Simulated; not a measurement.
# Energy profile

The step: CH₇NSi ([CH3][SiH2][NH2]) + HF → SiNH₄F ([NH2][SiH2][F]) + CH₄; bonds formed: Si1–F7, C2–H6; bonds broken: Si1–C2, H6–F7 (atoms numbered as in the saddle structure below).

```
atom    x (Å)    y (Å)    z (Å)
 Si1  -0.1422   0.6750   0.2829
  C2   0.5823  -1.2818   0.5466
  H3  -0.9954   1.0185   1.4408
  H4   1.2163   1.1754   0.6738
  N5  -0.2624   1.3780  -1.2520
  H6  -0.6446  -1.0486   0.0903
  F7  -1.6492  -0.4987  -0.2821
  H8   0.8785  -1.1321   1.5851
  H9   1.4446  -1.2373  -0.1157
 H10   0.1853  -2.3066   0.4895
 H11   0.4331   2.0161  -1.5943
 H12  -1.0461   1.2419  -1.8650
```

Electronic energies by CCSD(T) at an estimated basis limit (MP2 extrapolated from triple and quadruple zeta, plus CCSD(T) − MP2 in triple zeta), on PBE0-D4/def2-TZVP structures; CH$_{8}$FNSi, singlet; no counterpoise correction. Basis: def2-TZVPP and def2-QZVPP; cores frozen in the correlated methods. Extrapolation: Hartree–Fock as exp(−7.88 √X), correlation as X^−2.97.

Give the profile in eV, counted from the separated reactants. (Judge from chemistry; the value comes from the calculation.)

By the calculation:
| point | eV |
| --- | --- |
| separated: CH$_{7}$NSi (linked as [CH3][SiH2][NH2]; Si1, C2, H3, H4, N5, H8, H9, H10, H11, H12; singlet) + HF (H6, F7; singlet) | 0.000 |
| start structure | -0.468 |
| saddle | 1.329 |
| end structure | -1.712 |
| separated: SiNH$_{4}$F (linked as [NH2][SiH2][F]; Si1, H3, H4, N5, F7, H11, H12; singlet) + CH$_{4}$ (C2, H6, H8, H9, H10; singlet) | -1.655 |

T1 diagnostic: at most 0.012.

For scale, one of the runs: CCSD(T)/def2-TZVPP, 247 basis functions (an equivalent command: `dft run in.yaml --threads 4`). Hardware: 4 CPU threads, shared host. Wall time 100 s; peak host memory 5.2 GiB.
